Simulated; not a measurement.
Values are calculated unless marked as measured or tabulated.
Og, 118 electrons, occupied as [Rn] 5f14 6d10 7s2 7p6 (a chosen configuration; the ground configuration is not known).

Level of theory: scalar-relativistic Kohn-Sham, PBE, spin-polarised, spherical densities, finite nucleus; Fermi nuclear charge, rms radius 6.14 fm (estimated from 0.836 A^(1/3) + 0.57 fm) (a radial shooting solver on a logarithmic mesh with Libxc functionals).

Energy parts (hartree):
part                        energy
total                  -54157.1532
kinetic                 75574.4539
electron-nucleus      -147804.6111
Hartree                 18829.2594
exchange-correlation     -756.2554

Orbitals (lengths in bohr, moments of r in powers of bohr; r(max) is where P^2 peaks; r(90%) holds 90 % of the orbital's charge):
| orbital | occ. | eigenvalue (hartree) | <r> | r(90%) | <1/r> | r(max) |
|---|---|---|---|---|---|---|
| 1s | 2 | -8183.804 | 0.008801 | 0.0170 | 217.3 | 0.004488 |
| 2s | 2 | -1713.506 | 0.03707 | 0.0591 | 51.20 | 0.03068 |
| 2p | 6 | -1232.497 | 0.03876 | 0.0640 | 33.78 | 0.02960 |
| 3s | 2 | -465.7255 | 0.09761 | 0.145 | 17.90 | 0.08998 |
| 3p | 6 | -338.3948 | 0.1092 | 0.164 | 13.26 | 0.1006 |
| 3d | 10 | -269.7669 | 0.1015 | 0.157 | 11.78 | 0.08394 |
| 4s | 2 | -137.1903 | 0.2081 | 0.298 | 7.769 | 0.2001 |
| 4p | 6 | -96.10248 | 0.2385 | 0.343 | 6.068 | 0.2291 |
| 4d | 10 | -70.06738 | 0.2469 | 0.363 | 5.389 | 0.2324 |
| 4f | 14 | -47.01771 | 0.2330 | 0.353 | 5.008 | 0.1949 |
| 5s | 2 | -37.95822 | 0.4069 | 0.571 | 3.700 | 0.3962 |
| 5p | 6 | -24.09003 | 0.4780 | 0.675 | 2.938 | 0.4618 |
| 5d | 10 | -14.39893 | 0.5352 | 0.767 | 2.519 | 0.5062 |
| 5f | 14 | -5.69295 | 0.6110 | 0.908 | 2.113 | 0.5453 |
| 6s | 2 | -8.14826 | 0.8025 | 1.12 | 1.741 | 0.7669 |
| 6p | 6 | -4.11511 | 1.000 | 1.41 | 1.332 | 0.9350 |
| 6d | 10 | -1.32646 | 1.299 | 1.89 | 0.9999 | 1.147 |
| 7s | 2 | -1.02043 | 1.791 | 2.55 | 0.7268 | 1.615 |
| 7p | 6 | -0.26144 | 2.696 | 3.99 | 0.4688 | 2.264 |

The highest occupied level is 7p at -7.114 eV. Summed over all electrons, <r^2> = 97.62 bohr^2, which gives a Langevin (diamagnetic) susceptibility term of -77.3 x 10^-6 cm^3/mol. The density falls to 0.001 e/bohr^3 at r = 4.78 bohr. The electron density at the nucleus is 7.185e+07 e/bohr^3 (large components only).

Cost: the calculation behind this took 0.5 s of wall time on one thread (processor not recorded).
